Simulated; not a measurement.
Reactions of `CBC[SiH2]S`.

Gas-phase electronic energies from the program, PBE0-D4/def2-TZVP geometries. CCSD(T)/CBS is the MP2 limit (def2-TZVPP, def2-QZVPP) plus CCSD(T) − MP2 in def2-TZVPP, frozen cores. This one scheme is used for every species. One conformer a species, not always the lowest. Close contacts that the SMILES don't draw, and that count in the energies: S···B 2.08 Å in `B[Si](C)(C)S`; S···B 2.12 Å in `CB[SiH](C)S`; S···B 2.15 Å in `CBCS`.

Problem. Order these by ΔE at CCSD(T)/CBS, lowest first. (An estimate is asked.)
A. `CBC[SiH2]S` + H₂O → `OC[SiH2]S` + `BC`
B. `CBC[SiH2]S` → `CBC` + `[SiH]S`
C. `CBC[SiH2]S` → `CB[SiH](C)S`
D. `CBC[SiH2]S` + `[CH3][Al]([OH])[OH]` → `C[CH2][Al]([OH])[OH]` + `BC[SiH2]S`
E. `CBC[SiH2]S` → `B[Si](C)(C)S`
F. `CBC[SiH2]S` → `CBCS` + `[SiH2]`

Solution. E (+6.6 kcal/mol), C (+10.4 kcal/mol), D (+16.9 kcal/mol), A (+33.9 kcal/mol), B (+43.2 kcal/mol), F (+82.9 kcal/mol).

Largest T1 diagnostic: 0.016, for `[SiH]S`.

Wall-clock times of runs on species here: PBE0-D4/def2-TZVP vibrational analysis (13 runs), 0.8 s to 4.5 min each. They ran on 2 to 4 threads of Arm Neoverse V1 or Arm Neoverse V2 (where recorded). Some shared hosts; development build.
